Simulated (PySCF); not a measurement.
# Ionisation energy of Cm⁵⁵⁺ by level of theory

Cm⁵⁵⁺ [Kr] 4d5 (6S) → Cm⁵⁶⁺ [Kr] 4d4 (5D), as a difference of total energies. Calculation: PySCF 2.14, in an uncontracted even-tempered set (18 s from 7.7 bohr⁻², ratio 2.5; 14 p from 10 bohr⁻², ratio 2.5; 8 d from 10 bohr⁻², ratio 2.5; 4 f from 45 bohr⁻², ratio 2.7; 3 g from 67 bohr⁻², ratio 2.7); scalar relativity by spin-free X2C-1e. Correlated levels: outer shells: [Ar] 3d10 frozen; virtual orbitals above 40 to 60 times the deepest correlated orbital energy dropped. The calculations carry no spin-orbit coupling.

```tsv
method	ionisation energy (eV)
UHF	3403.9
MP2 (outer shells)	3403.8
SCS-MP2 (outer shells)	3403.5
CCSD (outer shells)	3403.7
CCSD(T) (outer shells)	3403.7
```

Spin-orbit coupling is strong in these open shells (close to jj coupling). The scalar numbers leave it out and a first-order estimate fails, so it can dominate the gap to the real levels.

Breit and QED terms and the two-electron picture change are absent.

For comparison: 3360 ± 5 eV (theoretical estimate listed by NIST; NIST Atomic Spectra Database, ionization energies).
